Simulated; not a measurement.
Consider the formal exchange of groups at the Si–Sb bond: `F[SiH2][SbH2]` + `OC(O)(O)O` → `OC(O)(O)[SiH2]F` + `[OH][SbH2]`.

Calculated with an electronic-structure code (gas phase, PBE0-D4/def2-TZVP geometries, no zero-point term in ΔE). CCSD(T)/CBS adds triple-zeta CCSD(T) − MP2 to the extrapolated MP2 energy (def2 sets, frozen cores). DFT in def2-TZVPP. B3LYP here is the variant with VWN-RPA as its local correlation; programs differ in this. Elements past krypton have def2 core potentials. For Sb outer-core shells are correlated without core-valence functions, which leaves a few kJ/mol of doubt a bond. One conformer a species, not always the lowest.

| level | ΔE (kcal/mol) | difference from CCSD(T)/CBS |
| --- | --- | --- |
| PBE-D4 | 11.6 | 0.8 |
| r2SCAN-D4 | 12.6 | 1.8 |
| PBE0-D4 | 14.9 | 4.1 |
| B3LYP-D4 | 9.9 | -0.9 |
| ωB97X-V | 11.9 | 1.1 |
| ωB97M-V | 11.9 | 1.1 |
| B2PLYP | 10.5 | -0.3 |
| PBE | 11.8 | 1.0 |
| r2SCAN | 12.7 | 1.9 |
| PBE0 | 15.2 | 4.4 |
| B3LYP | 10.3 | -0.5 |
| HF/def2-TZVPP | 15.7 | 4.9 |
| MP2/def2-TZVPP | 11.9 | 1.1 |
| SCS-MP2/def2-TZVPP | 10.5 | -0.3 |
| CCSD/def2-TZVPP | 13.0 | 2.2 |
| CCSD(T)/def2-TZVPP | 12.4 | 1.6 |
| HF/def2-QZVPP | 14.5 | 3.7 |
| MP2/def2-QZVPP | 10.6 | -0.2 |
| SCS-MP2/def2-QZVPP | 9.2 | -1.6 |
| HF/CBS(def2) | 14.4 | 3.6 |
| MP2/CBS(def2) | 10.3 | -0.5 |
| CCSD/CBS(def2) | 11.3 | 0.5 |
| CCSD(T)/CBS | 10.8 | 0 |

Largest T1 diagnostic among the species: 0.014.

From PBE to PBE0 (25 % exact exchange), in def2-TZVPP and without D4, ΔE moves by +3.3 kcal/mol. In def2-TZVPP, CCSD(T) changes the Hartree–Fock value by −3.3 kcal/mol (the triples alone add −0.6 kcal/mol) and MP2 changes it by −3.7 kcal/mol.

CCSD(T)/CBS has its own doubt, a few kJ/mol and more with outer-core shells, so smaller differences from it don't rank the levels.

Wall times of runs on species here (5 to 11 atoms): PBE-D4/def2-TZVPP single point (4 runs), 1.2 to 3 s each; B3LYP-D4/def2-TZVPP single point (4 runs), 1.4 to 5.5 s each; wB97X-V/def2-TZVPP single point (4 runs), 3.5 to 9.5 s each; wB97M-V/def2-TZVPP single point (4 runs), 4.7 to 13 s each; PBE0-D4/def2-TZVP relaxation (4 runs), 8.5 to 33 s each; CCSD(T)/def2-TZVPP single point (4 runs), 12 s to 3.1 min each. They ran on 2 to 4 threads of Arm Neoverse V1 or Intel Xeon Platinum 8259CL. The hosts were shared, and the program was a development build.
